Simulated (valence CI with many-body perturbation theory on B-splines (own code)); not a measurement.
## Fl¹⁰⁷⁺: what the settings do

Calculated by valence CI with perturbative core correlation (CI+MBPT): five valence electrons over a frozen Dirac-Fock core [He], radial functions for each j: 6 s, 6 p, 5 d, 3 f, 1 g, with the one-electron correlation potential Σ1, the two-electron term Σ2, the three-electron term Σ3, Breit, model QED; selected CI, second order for the rest, scaled by the run's own slope (own B-spline code, finite nucleus).

The last digits are not significant, and no measured levels were compared; by estimate large intervals hold to a few tenths of a per cent, small ones and those within an open d or f shell to about a per cent. Among the levels kept, up to 2500 cm⁻¹ of a level comes from second order outside the variational space, and about a tenth of that is noise between levels of different J, which matters for small intervals. The start configuration was taken from a lighter ion of the sequence.

The reference run has the lowest level (2s^2 2p1/2^2 2p3/2) J=3/2 and an ionisation energy of 42189.8 eV. Its largest variational space holds 10000 state functions.

Levels are named by their leading jj configuration (3d3/2^4 stands for four electrons in 3d with j = 3/2), which in mixed levels can hold well under half, so a name can repeat and another be missing.

Changed runs:
A. shift of the energy in Σ1 (hartree) 0 → -209.067
B. size limit of the variational space 10000 → 1500; second order for the rest on → off
C. cutoff of virtual states (hartree) 25992 → 41820
D. start configuration 2s2 2p3 → 2s2 2p4 (bad on purpose)

Excitation energies of the reference run in Ry, and shifts in cm⁻¹:

```csv
Level,Reference,A,B,C
(2s^2 2p1/2 2p3/2^2) J=3/2,906.2,-167,+7380,+639
(2s^2 2p1/2 2p3/2^2) J=5/2,906.9,-167,+1466,+644
(2s^2 2p1/2 2p3/2^2) J=1/2,915.7,-167,-57,+647
(2s 2p1/2^2 2p3/2^2) J=5/2,950.3,-56,+3374,+1502
(2s 2p1/2^2 2p3/2^2) J=1/2,965.7,-56,+1336,+1516
(2s 2p1/2^2 2p3/2^2) J=3/2,966.0,-56,+13802,+1524
(2s^2 2p1/2^2 3s) J=1/2,1434.1,-21,-4649,-443
(2s^2 2p1/2^2 3p1/2) J=1/2,1447.6,+2.1,-6487,-164
(2s^2 2p1/2^2 3p3/2) J=3/2,1715.3,-36,+3332,+33
(2s^2 2p1/2^2 3d3/2) J=3/2,1726.1,-43,+3350,+48
(2s^2 2p1/2^2 3d5/2) J=5/2,1778.3,-44,+1465,+46
(2s^2 2p3/2^3) J=3/2,1828.7,-335,+1182,+1303
Ionisation energy (eV),42189.8,-0.006,-1.8,+0.0059
```

Run D: It gave no result: the electrons of core and valence do not add up to the charge. The program said: "core and valence hold 8 electrons, the ion has 7".

Cost: 4 of the runs behind this took 4.7 to 15 s of wall time each, on one thread of Arm Neoverse N1. The hosts were shared, so the times are rough.
